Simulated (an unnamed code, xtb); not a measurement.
## C2H4O4S: 4 structures ranked

4 gas-phase structures of C2H4O4S, from a drawn sample of its isomers (lower ones may exist). Each was relaxed with GFN2-xTB; where two conformers were screened, the lower at r2SCAN-D4/def2-SVP is listed:

A. `O=S(=O)(O)[C@@H]1CO1`, a singlet
B. `O=CCS(=O)(=O)O`, a singlet
C. `CS(=O)(=O)OC=O`, a singlet
D. `O=C(O)C[SH](=O)=O`, a singlet

**Question.** Which do you expect lowest at r2SCAN-D4/def2-SVP, and how would the others follow?

**Answer.** Calculated order at r2SCAN-D4/def2-SVP: C (0.000), D (0.026), B (0.576), A (1.523) eV. Less than 1 kcal/mol parts C and D, so the order within that pair means little.

Energies above the lowest of each column, in eV; the last columns are at B3LYP-D3(BJ)/def2-SVP geometries and were run for some of them only (a dash: not run or not comparable):

```
structure  GFN2-xTB  HF/STO-3G  r2SCAN-D4/def2-SVP  B3LYP-D3(BJ)/def2-SVP  CCSD(T)/def2-SVP + ΔMP2/def2-TZVPP
        C     0.000      0.000               0.000                  0.035                               0.000
        D     0.837      0.404               0.026                  0.000                               0.000
        B     0.612      0.864               0.576                  0.511                               0.222
        A     0.897      1.335               1.523                      –                                   –
```

CCSD(T)/def2-SVP + ΔMP2/def2-TZVPP has C and D within 1 kcal/mol of each other at the bottom, and every level picks one of them. Flexible structures stand in one conformer each, not always the lowest. Frequencies (GFN2-xTB) were run for B, C, D alone. The ΔMP2 step shifts differences by up to 0.248 eV, which makes them less sure. ΔMP2 is the change of the MP2 energy from the smaller to the larger basis.

Over these structures GFN2-xTB departs from r2SCAN-D4/def2-SVP by 0.378 eV on average once a common shift is removed. The r2SCAN-D4/def2-SVP energy: about 2.4 s on a shared host (unnamed code).

Hardware used for the timed runs behind this: 2 threads of Intel Xeon at 2.7 GHz. The machines were shared with other jobs. The unnamed code was a development build.
